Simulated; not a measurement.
## Abstraction of Br: C3H4BrF + AlBr2 → C3H4F + AlBr3

Species: C3H4BrF `FC/C=C\Br`, singlet; AlBr2 `[Br][Al][Br]`, doublet; C3H4F `[H]/[C]=C/CF`, doublet; AlBr3 (aluminum bromide) `[Br][Al]([Br])[Br]`, singlet. A radical takes Br: the energy is the difference in strength between the C–Br bond broken and the Al–Br bond made.

Shapes, held fixed at every level: PBE0-D4/def2-TZVP. Flexible molecules stand in one conformer, not always the lowest. Programs: an electronic-structure code. Electronic energies: no zero-point or thermal term.

```tsv
level	kind	ΔE (kJ/mol)
HF/def2-TZVPP	Hartree–Fock	-119.8
PBE-D4/def2-TZVPP	GGA	-44.3
B3LYP-D4/def2-TZVPP	global hybrid	-63.0
PBE0-D4/def2-TZVPP	global hybrid	-58.4
wB97M-V/def2-TZVPP	range-separated hybrid	-70.8
wB97X-V/def2-TZVPP	range-separated hybrid	-70.9
B2PLYP/def2-TZVPP	double hybrid	-66.7
```

B2PLYP/def2-TZVPP gives ΔE = -66.7 kJ/mol; the levels span -119.8 to -44.3. The median of the levels is -66.7. No measured value is set beside it here. Spin contamination: C3H4F (⟨S²⟩ up to 0.93). Open shells run unrestricted. Relativity is left out for Br. Outer-core shells of Br are correlated, in sets that cover them unevenly.

Timing: 30 timed runs behind this (inputs of 3 to 9 atoms) took 2.3 s to 3.1 min of wall time each (median 7.3 s), on 2 to 4 threads of various AMD EPYC and Arm Neoverse processors (where recorded), plus one NVIDIA H100 GPU for one of the runs. Some hosts and some GPUs were shared with other jobs. The program was a development build.
